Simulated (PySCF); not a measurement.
Mapped SMILES: `[CH2:1]=[CH:2][SiH2:3][CH2:4][Cl:5]` (H(Xn): hydrogen on atom n). Ha(C1) is cis to Si3; Hb(C1) is trans to Si3.

Geometry: PBE0-D3(BJ)/def2-SVP; GIAO absolute shieldings from PySCF, gas phase, non-relativistic, averaged over equivalent atoms.

At WP04/pcSseg-2 (292 basis functions, 37 s wall time on 1 thread of an Arm Neoverse V2, shared host):
| atoms | σ (ppm) |
| --- | --- |
| C1 | 26.1 |
| C2 | 31.0 |
| C4 | 135.0 |
| Si3 | 366.3 |
| Cl5 | 870.6 |
| H(C2) | 25.21 |
| Hb(C1) | 25.47 |
| Ha(C1) | 25.62 |
| H(Si3) | 27.74 |
| H(C4) | 28.76 |

Estimate the result of repeating the calculation with CAM-B3LYP/pcSseg-2.

Answers


```csv
atoms,σ at CAM-B3LYP/pcSseg-2,change
C1,31.6,+5.5
C2,36.2,+5.2
C4,150.6,+15.6
Si3,367.2,+0.9
Cl5,909.1,+38.5
H(C2),24.50,-0.71
Hb(C1),24.86,-0.61
Ha(C1),24.99,-0.63
H(Si3),26.95,-0.79
H(C4),28.46,-0.30
```

The largest change is at Cl5 (chlorine bonded to C). Cost: 292 basis functions, 52 s wall time on 1 thread of an Arm Neoverse V2, shared host. The order of the carbon signals is the same at both levels.

Carbons that carry Cl, above all several Cl atoms, come out too deshielded, partly because spin–orbit coupling is missing.
